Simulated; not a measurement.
Molecule: C2H2Cl3, charge -1, multiplicity 1. It need not be the lowest isomer of its formula. Whether it binds its extra electron was not tested at this geometry. 
Coordinates optimised at B3LYP-D3(BJ)/def2-TZVP:
```xyz
7

C     -0.9527    -0.3910     0.0528
C      0.4572    -0.1083     0.5166
Cl     1.2588    -1.7990     0.0595
Cl     1.1477     1.0912    -0.7744
Cl    -2.0876     0.9874     0.5397
H     -1.1175    -0.4984    -1.0225
H     -1.3322    -1.2592     0.5846
```
Charge -1, spin multiplicity 1.

Basis-set convergence of Hartree-Fock and MP2 correlation energies (hartree) with the program. Valence correlation only, unless marked. Spin-orbit coupling is left out. Non-relativistic.

```json
[
 {"basis": "aug-cc-pV(D+d)Z", "functions": "160", "E(HF)": "-1455.40520", "E(corr, MP2)": "-0.75438"},
 {"basis": "aug-cc-pV(T+d)Z", "functions": "303", "E(HF)": "?", "E(corr, MP2)": "?"}
]
```

What belongs in the gaps?


- aug-cc-pV(T+d)Z, E(HF): -1455.45819
- aug-cc-pV(T+d)Z, E(corr, MP2): -0.94052
